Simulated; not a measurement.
Consider the ligand exchange at the Si–C bond: `C/N=C(\C)[SiH3]` + `[AlH2][SeH]` → `[AlH2][Se][SiH3]` + `C/C=N/C`.

Computed with an electronic-structure code on PBE0-D4/def2-TZVP structures; ΔE is electronic, products minus reactants. CBS: MP2 limit from def2 TZ/QZ plus the TZ coupled-cluster correction, frozen cores. Double bonds are as drawn, so ΔE can hold a change between cis and trans. Functionals use def2-TZVPP. For Se outer-core shells are correlated without core-valence functions, which leaves a few kJ/mol of doubt a bond. Scalar relativity is left out up to krypton.

`C/N=C(\C)[SiH3]`:

```xyz
14

C     0.784   -1.858   -0.580
N     0.006   -1.125    0.395
C    -0.168    0.124    0.223
C     0.381    0.911   -0.938
Si   -1.193    1.006    1.540
H     0.814   -2.911   -0.302
H     0.358   -1.778   -1.587
H     1.815   -1.488   -0.635
H     1.473    0.832   -0.977
H    -0.001    0.519   -1.886
H     0.119    1.968   -0.878
H    -1.635    0.052    2.582
H    -2.372    1.651    0.895
H    -0.379    2.096    2.147
```

`[AlH2][SeH]`:

Cartesian coordinates in Å:
```
Al 0.012 0.516 0.479
Se -0.546 -0.494 -1.528
H -0.525 1.985 0.695
H 0.885 -0.282 1.527
H 0.174 -1.725 -1.173
```

`[AlH2][Se][SiH3]`:

```xyz
8

Al    0.184   -1.723   -0.805
Se   -1.552   -0.449    0.033
Si   -0.227    1.314    0.627
H     1.647   -1.122   -0.756
H    -0.173   -3.145   -1.392
H    -1.125    2.333    1.224
H     0.457    1.889   -0.558
H     0.790    0.904    1.626
```

`C/C=N/C`:

```xyz
11

C     1.532    0.286   -1.007
C     0.413    0.250   -0.028
N    -0.587   -0.502   -0.170
C    -1.615   -0.461    0.835
H     1.658    1.297   -1.407
H     2.476    0.021   -0.518
H     1.343   -0.407   -1.826
H     0.499    0.922    0.843
H    -1.742   -1.459    1.264
H    -1.410    0.252    1.648
H    -2.567   -0.197    0.366
```

```tsv
level	ΔE (kJ/mol)	difference from CCSD(T)/CBS
r2SCAN-D4	-91.6	-0.4
PBE0-D4	-94.3	-3.1
ωB97X-V	-89.3	1.9
HF/def2-TZVPP	-101.9	-10.7
MP2/def2-TZVPP	-93.4	-2.2
SCS-MP2/def2-TZVPP	-91.9	-0.7
MP2/def2-QZVPP	-95.0	-3.8
HF/CBS(def2)	-101.5	-10.3
MP2/CBS(def2)	-96.4	-5.2
CCSD/CBS(def2)	-93.0	-1.8
CCSD(T)/CBS	-91.2	0
```

Largest T1 diagnostic among the species: 0.012.

From PBE to PBE0 (25 % exact exchange), in def2-TZVPP and without D4, ΔE moves by −4.5 kJ/mol. In def2-TZVPP, CCSD(T) changes the Hartree–Fock value by +13.7 kJ/mol (the triples alone add +1.8 kJ/mol) and MP2 changes it by +8.5 kJ/mol.

CCSD(T)/CBS has its own doubt, a few kJ/mol and more with outer-core shells, so smaller differences from it don't rank the levels.

Wall times of runs on species here (5 to 14 atoms): PBE0-D4/def2-TZVPP single point (4 runs), 1.4 to 4.4 s each on 2 to 4 threads; r2SCAN-D4/def2-TZVPP single point (4 runs), 2.8 to 7 s each on 2 to 4 threads; wB97X-V/def2-TZVPP single point (4 runs), 4.7 to 13 s each on 2 to 4 threads; PBE0-D4/def2-TZVP relaxation (4 runs), 8 to 77 s each on 2 to 4 threads; CCSD(T)/def2-TZVPP single point (4 runs), 9.5 s to 4.8 min each on 2 to 4 threads; PBE0-D4/def2-TZVP vibrational analysis (3 runs), 34 s to 2.5 min each on 2 threads. The processor was Arm Neoverse V1 (where recorded). Some hosts were shared, so the times are rough. The program was a development build.
